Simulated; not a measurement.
All-electron atom: the fermium ion Fm4+ in [Rn] 5f10. Method: Dirac Kohn-Sham, LDA (Slater exchange, VWN5 correlation), spin-unpolarised, spherical densities, point nucleus; open shells fill j = l - 1/2 first; computed with a radial shooting solver on a logarithmic mesh with Libxc functionals.

Normalised radial functions P(r) = r R(r) (large component), r in bohr:

```
   r/bohr * 6s1/2 (the largest magnitude, 1.1, reaches the edge; | marks zero)
 0.002507                             |  *
 0.003893                             |   *
 0.005996                             |  *
  0.00931                             | *
  0.01446                            *|
  0.02245                         *   |
  0.03457                        *    |
  0.05368                             *
  0.08336                             |      *
   0.1294                             |  *
   0.1994                   *         |
   0.3096                             *
   0.4806                             |              *
   0.7463                    *        |
     1.15  *                          |
    1.785               *             |
    2.771                           * |
    4.303                             *
```

6s1/2: eigenvalue -105.11 eV, 5 radial nodes at r = 0.0131, 0.0552, 0.142, 0.311, 0.661 bohr, <r> = 1.22 bohr, 90 % of the charge inside 1.73 bohr.

Run time: the calculation behind this needed 0.2 s of wall time on one thread (processor not recorded).
